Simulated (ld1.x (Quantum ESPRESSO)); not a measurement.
**At, TM: configuration errors across variants**

```
Element                 : At (Z = 85)
Generator               : ld1.x (Quantum ESPRESSO) 7.5
Type                    : norm-conserving Troullier–Martins (Kleinman–Bylander form)
Functional              : PBE
Relativity              : scalar-relativistic
Frozen core             : [Xe] 4f14 5d10
Valence charge          : 7
Reference configuration : 6s2 6p5
Partial waves           : 6s (bound): rc 1.85 bohr; 6p (bound): rc 1.85 bohr; 6d channel at -0.1 Ry: rc 1.65 bohr
Local potential         : all-electron potential smoothed inside 1.40 bohr (lloc = -1)
Core correction         : none
```

All-electron excitation energies from the reference (eV): (1) 6s2 6p4 10.484; (2) 6s2 6p3 29.187; (3) 6s2 6p2 56.813; (4) 6s1 6p5 24.023; (5) 6s2 6p4.5 4.267; (6) 6s2 6p5.3 -1.676; (7) 6s1 6p6 12.865.

4 further variants failed, have other tests or another functional or relativity, and are left out.

A true bound ghost makes a file unfit for plane-wave use even where its test errors are small: the radial tests pick states by their node count and pass the ghost by.

Errors AE − PS in meV (a dash: test not solved or not reliable):

```csv
change,(1),(2),(3),(4),(5),(6),(7),bound ghosts
base,-8.8,-36,-87,-9.4,-2.8,+0.6,+5.2,"s, d, p"
core correction a·sin(br)/r model core inside 1.90 bohr,-12,-56,-166,-48,-3.3,+0.5,-20,"s, d, p"
local potential all-electron potential smoothed inside 1.55 bohr (lloc = -1),-14,-60,-137,-37,-4.0,+0.3,-3.5,"s, d, p"
wave 6p (bound): rc 1.85 bohr becomes 6p (bound): rc 1.52 bohr,-14,-58,-119,+5.7,-4.0,+0.2,+66,"s, d, p"
wave 6d channel at -0.1 Ry: rc 1.65 bohr becomes 6d channel at -0.06 Ry: rc 1.65 bohr,-8.8,-36,-87,-9.4,-2.8,+0.6,+5.2,"s, d, p"
wave 6s (bound): rc 1.85 bohr becomes 6s (bound): rc 2.32 bohr,-8.8,-35,-84,-20,-2.8,+0.7,-6.0,"s, d, p"
wave 6d channel at -0.1 Ry: rc 1.65 bohr becomes 6d channel at -0.1 Ry: rc 1.50 bohr,-8.8,-36,-87,-9.4,-2.8,+0.6,+5.2,"s, p, d"
```

(1) Give the same row for: local potential all-electron potential smoothed inside 2.00 bohr (lloc = -1).

Results:

(1) +0.4, +74, +352, +71, -0.9, +1.1, +28; bound ghosts: d, s.

Run times: 8 timed runs behind this needed 2.1 to 3.2 s of wall time each (median 2.2 s), on one thread (processor not recorded).
